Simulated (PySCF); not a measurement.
The PySCF input:
```python
from pyscf import gto, scf, dft, solvent

mol = gto.Mole()
mol.atom = '''
    C     0.017882   -0.126888   -1.227557
    C     0.012039   -0.079027   -0.004614
    H     0.100932   -0.678824   -2.129085
    O    -0.035057    0.239289    1.190263
'''
mol.basis = '6-31+g*'
mol.charge = -1
mol.spin = 0
mol.verbose = 4
mol.build()

mf = dft.RKS(mol)
mf.xc = 'pbe'
mf = mf.PCM()
mf.with_solvent.method = 'IEF-PCM'
mf.with_solvent.eps = 1.8819
mf.kernel()
```

**Question.** What nuclear repulsion energy does PBE/6-31+G*, IEF-PCM(n-hexane) run with PySCF give?

**Answer.** 52.1364 Eh

**Question.** What total energy does PBE/6-31+G*, IEF-PCM(n-hexane) give?

**Answer.** -151.8816 Eh

**Question.** What number of basis functions does PBE/6-31+G*, IEF-PCM(n-hexane) give?

**Answer.** 56
